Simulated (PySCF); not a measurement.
Input for PySCF:
```python
from pyscf import gto, scf, dft, solvent

mol = gto.M(
    atom='''
C    -0.00000000   -0.00000000   -0.17147693
H     0.00000000    0.00000000    1.02886157
''',
    basis='def2-svpd',
    charge=1,
    verbose=4,
)

mf = dft.RKS(mol)
mf.xc = 'b3lyp'
mf.kernel()
```

Question: Give the Mulliken (on the basis functions themselves) charges in atom order at the level B3LYP/def2-SVPD (PySCF).

Answer: C1 0.75, H2 0.25

Question: What is the computed number of basis functions (B3LYP/def2-SVPD)?

Answer: 28

Question: Predict the HOMO energy from B3LYP/def2-SVPD.

Answer: -19.50 eV
